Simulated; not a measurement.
Reactions of ethylmethylamine (`CCNC`).

Calculated with an electronic-structure code (gas phase, PBE0-D4/def2-TZVP geometries, no zero-point term in ΔE). CCSD(T)/CBS adds triple-zeta CCSD(T) − MP2 to the extrapolated MP2 energy (def2 sets, frozen cores). This one scheme is used for every species. DFT in def2-TZVPP. Elements past krypton have def2 core potentials. For Br, I, Sn outer-core shells are correlated without core-valence functions, which leaves a few kJ/mol of doubt a bond. Scalar relativity is left out up to krypton. One conformer a species, not always the lowest.

```
                                                            reaction  CCSD(T)/CBS(def2) (kJ/mol)
                                       `CCNC` + `SS` → `CNCSS` + CH₄                         -28
                 `CCNC` + `CC[O][SnH3]` → `CC[O][SnH2][CH3]` + `CCN`                           ?
                           `CCNC` + `COC(=O)O` → `COC(=O)OC` + `CCN`                           ?
                           `CCNC` + `COB(O)Br` → `COB(Br)OC` + `CNC`                          60
                       `CCNC` + `[SiH3]NP` → `CCN([SiH3])P` + CH₃NH₂                           7
                           `CCNC` + `[SiH3]I` → `CC[SiH2]I` + CH₃NH₂                         -59
                           `CCNC` + `[SnH4]` → `CN[CH2][SnH3]` + CH₄                         -19
`CCNC` + `F[SiH](Cl)S[SiH2]Cl` → `C[Si@@H](Cl)S[Si@@H](F)Cl` + `CNC`                         -51
```

Question: Fill in the missing values. (Estimate.)

Answer: Computed: `CCNC` + `CC[O][SnH3]` → `CC[O][SnH2][CH3]` + `CCN`: -64.7 kJ/mol; `CCNC` + `COC(=O)O` → `COC(=O)OC` + `CCN`: +16.7 kJ/mol.

Largest T1 diagnostic: 0.014, for `COC(=O)O`.

Wall-clock times of runs on species here (4 to 15 atoms): PBE0-D4/def2-TZVPP single point (21 runs), 0.25 to 16 s each on 2 to 4 threads, plus one NVIDIA H100 GPU for 5 of the runs; PBE0-D4/def2-TZVP vibrational analysis (14 runs), 1.7 s to 2.9 min each on 2 to 4 threads, plus one NVIDIA H100 GPU for one of the runs. They ran on various AMD EPYC and Arm Neoverse processors (where recorded). Some hosts and some GPUs were shared, and the program was a development build.
